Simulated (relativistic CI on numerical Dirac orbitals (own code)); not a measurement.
# Electric-dipole transitions in Bk⁸⁰⁺

Method of calculation: Dirac-Coulomb-Breit CI, orbitals from a KLI potential per configuration, model QED (radiative potential, 1s self-energy scaled to tabulated hydrogen-like ionisation energies), unscaled Slater integrals (own radial code, finite nucleus).

CI space (outside the closed core [Ne]): 3s²3p⁵, 3s²3p⁴3d, 3s3p⁶, 3s3p⁵3d, 3s3p⁴3d², 3p⁶3d, 3s²3p³3d4p, 3s²3p⁴4s, 3s3p⁴3d4s, 3s²3p⁴4p, 3p⁶4s, 3s²3p⁴4d, 3s²3p³3d4s, 3s²3p²3d²4s, 3s3p³3d²4s, 3s²3p²3d4s², 3s²3p²3d4s4p, 3s²3p²3d4s4d. Double excitations out of closed p, d and f shells are left out; levels of such configurations are missing from the list, as are those of other unlisted configurations, and high levels can miss mixing partners.

```csv
λ vac (nm),Lower,Upper,A (s⁻¹),gf,Branching (%)
0.70200,3s3p⁵3d ²F°5/2 [35],3s3p⁴3d² ²D3/2 [157],6.31e+13,1.86e+00,n/a
0.70806,3s²3p⁵ ²P°3/2 [1],3s²3p⁴3d ²P1/2 [21],7.97e+13,1.20e+00,100.0
0.71343,3s3p⁵3d ²F°7/2 [31],3s3p⁴3d² ²F7/2 [151],3.91e+13,2.39e+00,n/a
0.71348,3s3p⁵3d ²F°5/2 [35],3s3p⁴3d² ²F5/2 [154],4.35e+13,1.99e+00,n/a
0.71524,3s²3p⁵ ²P°3/2 [1],3s²3p⁴3d ²P3/2 [20],3.41e+13,1.05e+00,99.9
0.71660,3s3p⁵3d ⁴F°9/2 [37],3s3p⁴3d² ⁴G11/2 [180],2.16e+13,2.00e+00,n/a
0.71763,3s²3p⁵ ²P°3/2 [1],3s²3p⁴3d ²D5/2 [19],3.25e+13,1.51e+00,99.9
0.71819,3s²3p⁴3d ²F7/2 [7],3s3p⁵3d ²D°5/2 [47],1.37e+13,6.35e-01,22.7
0.71832,3s3p⁵3d ⁴F°9/2 [37],3s3p⁴3d² ⁴F9/2 [179],2.97e+13,2.29e+00,n/a
0.72382,3s²3p⁴3d ²D3/2 [2],3s3p⁵3d ²P°1/2 [34],2.99e+13,4.70e-01,46.4
0.72398,3s²3p⁴3d ²F7/2 [7],3s3p⁵3d ²F°7/2 [45],1.05e+13,6.61e-01,16.3
0.72498,3s²3p⁴3d ⁴F9/2 [8],3s3p⁵3d ²F°7/2 [45],3.49e+13,2.20e+00,54.0
0.72522,3s²3p⁴3d ⁴D5/2 [3],3s3p⁵3d ²D°3/2 [36],2.95e+13,9.30e-01,45.8
0.72821,3s²3p⁴3d ²F7/2 [5],3s3p⁵3d ²F°5/2 [35],4.16e+13,1.98e+00,64.8
0.73499,3s²3p⁴3d ²D5/2 [12],3s3p⁵3d ²P°3/2 [50],3.98e+13,1.29e+00,64.9
0.73746,3s²3p⁴3d ²D5/2 [10],3s3p⁵3d ²D°5/2 [47],3.47e+13,1.70e+00,57.5
0.73809,3s²3p⁴3d ²G7/2 [18],3s3p⁵3d ²F°5/2 [131],3.77e+13,1.85e+00,67.7
0.73832,3s²3p⁴3d ²G9/2 [24],3s3p⁵3d ²F°7/2 [136],3.58e+13,2.34e+00,64.2
0.73916,3s²3p⁴3d ²D5/2 [19],3s3p⁵3d ²P°3/2 [133],4.05e+13,1.33e+00,47.5
0.73958,3s²3p⁴3d ²D3/2 [6],3s3p⁵3d ²D°3/2 [36],2.58e+13,8.46e-01,40.0
0.74164,3s²3p⁴3d ²F7/2 [7],3s3p⁵3d ⁴D°7/2 [39],1.14e+13,7.50e-01,42.5
0.74179,3s²3p⁴3d ²D3/2 [6],3s3p⁵3d ²F°5/2 [35],1.47e+13,7.28e-01,22.9
0.74201,3s²3p⁴3d ⁴D7/2 [22],3s3p⁵3d ⁴P°5/2 [134],3.16e+13,1.57e+00,59.4
0.74415,3s²3p⁴3d ²F7/2 [7],3s3p⁵3d ²D°5/2 [38],2.23e+13,1.11e+00,74.8
0.74870,3s²3p⁴3d ⁴D5/2 [3],3s3p⁵3d ⁴D°5/2 [30],1.85e+13,9.33e-01,67.3
0.74956,3s²3p⁴3d ²F7/2 [5],3s3p⁵3d ²F°7/2 [31],2.23e+13,1.50e+00,85.1
0.75129,3s²3p⁴3d ²D5/2 [12],3s3p⁵3d ²F°7/2 [45],1.21e+13,8.17e-01,18.7
0.75545,3s²3p⁴3d ⁴F9/2 [8],3s3p⁵3d ⁴F°9/2 [37],2.09e+13,1.79e+00,80.8
1.8460,3s²3p⁵ ²P°3/2 [1],3s²3p⁴3d ²D5/2 [12],3.07e+12,9.41e-01,100.0
1.8639,3s²3p⁵ ²P°3/2 [1],3s²3p⁴3d ²P3/2 [11],2.31e+12,4.81e-01,100.0
```

Terms are leading LS components. Brackets give the number of a level in order of energy, since labels repeat. The list gives strong lines, with weight on those to low levels, without lines whose two gauges differ by over a factor of 2.5, among the lowest 200 of 2246 levels, so that lines to higher ones, which can be the strongest, are missing. Levels whose partners in the same complex of configurations lie outside the list can be far off, and so can their lines. Rates are taken at the computed energies, electric ones in the length gauge.

At this charge energies of transitions that change n are usually good to better than 1 %, and those within a shell (Δn = 0) to a few per cent.

LS names give the leading component of a level, which can be under half, so a name can repeat, a term be missing and a line seem to break the LS rules.

Timing: the calculation behind this took 2 s of wall time on one thread of Arm Neoverse N1. The host was shared with other jobs.
